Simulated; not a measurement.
The numbers below are computed, except where a source is named.
Hf2+, configuration [Xe] 4f14 5d2 (the NIST ground configuration). Code: a radial shooting solver on a logarithmic mesh with Libxc functionals. Model: scalar-relativistic Kohn-Sham, SOGGA, spin-polarised, spherical densities, point nucleus; open shells are filled with parallel spins first (spin-orbit coupling, left out, can overturn this in heavy ions).

Local quantities along the radius. ELF = 1/(1 + alpha^2) is the electron localisation function; alpha = (tau - tau_W)/tau_unif compares the Pauli kinetic energy density with that of the uniform gas (summed over spins). tau is taken from the large components.

r (bohr),ELF,alpha
0.001247,0.999,0.02435
0.001677,0.999,0.02648
0.002255,0.999,0.03000
0.003007,0.999,0.03558
0.004043,0.998,0.04522
0.005436,0.996,0.06240
0.007308,0.991,0.09553
0.009748,0.974,0.1632
0.01311,0.905,0.3236
0.01762,0.673,0.6971
0.0235,0.383,1.269
0.0316,0.361,1.330
0.04248,0.602,0.8134
0.05666,0.743,0.5887
0.07617,0.598,0.8205
0.1024,0.345,1.378
0.1377,0.547,0.9099
0.1837,0.727,0.6124
0.2469,0.419,1.178
0.332,0.337,1.403
0.4428,0.694,0.6642
0.5953,0.619,0.7850
0.8003,0.354,1.351
1.067,0.456,1.093
1.435,0.590,0.8337
1.93,0.386,1.262
2.594,0.138,2.502
3.46,0.046,4.561
4.652,0.008,11.28
6.254,0.000,53.17

On this mesh the ELF has minima near r = 0.027, 0.10, 0.29, 0.80 bohr, which separate the shells, and maxima near 0.057 (0.74), 0.18 (0.73), 0.52 (0.70), 1.4 (0.59).

Time and hardware: the run behind this needed 0.35 s (wall time) on one thread (processor not recorded).
